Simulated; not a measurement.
Basis sets compared for Ru(C5H4Me)(CO)2(SCN) (C₉H₇NO₂RuS). Charge 0, multiplicity 1. Geometry r2SCAN-D4/def2-SVP. The program on 4 threads of Arm Neoverse V1 on a shared host; times are rough, and most runs start from earlier orbitals.

```xyz
21

Ru   -0.2521   -1.0409   -0.1836
C     0.7556    1.0534    0.0703
C     0.3723    2.3301   -0.5943
C     0.2523    0.5718    1.3236
C     0.9392   -0.6518    1.6443
C     1.8331   -0.9465    0.5712
C     1.7089    0.1025   -0.4083
H     0.4086    2.2393   -1.6886
H     1.0818    3.1184   -0.2906
H    -0.6373    2.6464   -0.2975
H    -0.4995    1.0747    1.9335
H     0.8094   -1.2427    2.5515
H     2.5092   -1.8003    0.5168
H     2.2726    0.1847   -1.3381
C    -1.6395   -1.9405    0.6709
O    -2.4756   -2.4912    1.2393
C     0.0120   -2.4655   -1.3564
O     0.2323   -3.3512   -2.0609
S    -1.8441   -0.0554   -1.7219
C    -2.6474    0.9613   -0.6556
N    -3.1917    1.7034    0.0744
```

In the def2 sets Ru takes a core potential; there is no spin–orbit coupling.

Binding counts from free atoms (Ru quintet, C triplet, H doublet, O triplet, S triplet, N quartet) in the same basis, without a counterpoise term.

| level | functions | energy (Eh) | HOMO (eV) | LUMO (eV) | binding per atom (eV) | wall time |
| --- | --- | --- | --- | --- | --- | --- |
| PBE-D4/def2-SVP | 252 | -1044.2956 | -5.29 | -2.81 | 5.38 | 8.6 s |
| PBE0-D4/def2-SVP | 252 | -1044.2785 | -6.44 | -1.92 | 5.17 | 14 s |

Problem. Estimate the rows for PBE-D4/def2-TZVP, PBE0-D4/def2-TZVP.

Solution. 
```
            level  functions  energy (Eh)  HOMO (eV)  LUMO (eV)  binding per atom (eV)  wall time
 PBE-D4/def2-TZVP        491   -1045.0750      -5.43      -2.92                   5.32       25 s
PBE0-D4/def2-TZVP        491   -1045.0540      -6.54      -1.99                   5.12       55 s
```
